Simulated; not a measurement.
`[CH3][GaH][Se]C` + `[OH][In]([Cl])[Br]` → `C[O][In]([Cl])[Br]` + `C[Se][GaH2]` at 600 K and 1 bar (substitution at a C–Ga bond).

Computed with an electronic-structure code on PBE0-D4/def2-TZVP structures; ΔE is electronic, products minus reactants. CCSD(T)/CBS adds triple-zeta CCSD(T) − MP2 to the extrapolated MP2 energy (def2 sets, frozen cores). def2 core potentials past Kr. For Br, Ga, In, Se outer-core shells are correlated without core-valence functions, which leaves a few kJ/mol of doubt a bond. Scalar relativity is left out up to krypton. One conformer a species, not always the lowest.

```csv
species,CCSD(T)/CBS energy (Eh),H − E (kJ/mol),S (J/(mol·K))
`[CH3][GaH][Se]C`,-4405.00109,277.3,491.2
`[OH][In]([Cl])[Br]`,-3298.81138,86.3,426.6
`C[O][In]([Cl])[Br]`,-3338.04885,172.9,496.7
`C[Se][GaH2]`,-4365.72567,185.2,408.2
```

H − E and S are ideal-gas, rigid-rotor, harmonic terms from PBE0-D4/def2-TZVP, for one conformer and one mirror image of each species. 1 Eh = 2625.50 kJ/mol, R = 8.31446 J/(mol·K).

**Question.** By hand: ΔE, ΔH, ΔS and ΔG.

**Answer.** ΔE = (-3338.04885) + (-4365.72567) − (-4405.00109) − (-3298.81138) = 0.03795 Eh = 99.6 kJ/mol. Δ(H − E) = 172.9 + 185.2 − 277.3 − 86.3 = -5.5, so ΔH = 94.1 kJ/mol. ΔS = 496.7 + 408.2 − 491.2 − 426.6 = -12.9 J/(mol·K). ΔG = 94.1 − 600 × (-12.9)/1000 = 101.8 kJ/mol.

**Question.** By hand: the equilibrium constant, and the temperature at which ΔG would vanish if ΔH and ΔS stayed fixed.

**Answer.** log₁₀ K = −ΔG/(RT ln 10) = -8.9. ΔH and −TΔS have one sign here, so there is no such temperature.

The number of gas molecules stays the same, so ΔS is small and ΔH decides. A doubt of 5 kJ/mol in ΔE shifts log₁₀ K by 0.4 here. Other conformers and mirror images would add mixing entropy, several J/(mol·K) or more a flexible species. Modes under 60 cm⁻¹, often nearly free rotors, make the harmonic entropy too high. These are equilibria of isolated gas molecules and say nothing of rates. Largest T1 diagnostic: 0.014 (customary marks: 0.02 for closed shells, 0.045 for open ones).

ΔS is within the doubt of such terms, so its sign, and with it that verdict, could turn.

Wall times of runs on species here (5 to 11 atoms): PBE0-D4/def2-TZVP relaxation (4 runs), 26 to 37 s each on 2 to 4 threads, plus one NVIDIA H100 GPU for one of the runs; PBE0-D4/def2-TZVP vibrational analysis (4 runs), 91 s to 3.6 min each on 2 to 4 threads, plus one NVIDIA H100 GPU for one of the runs. They ran on various AMD EPYC and Arm Neoverse processors (where recorded). Some hosts and some GPUs were shared, so the times are rough. The program was a development build.
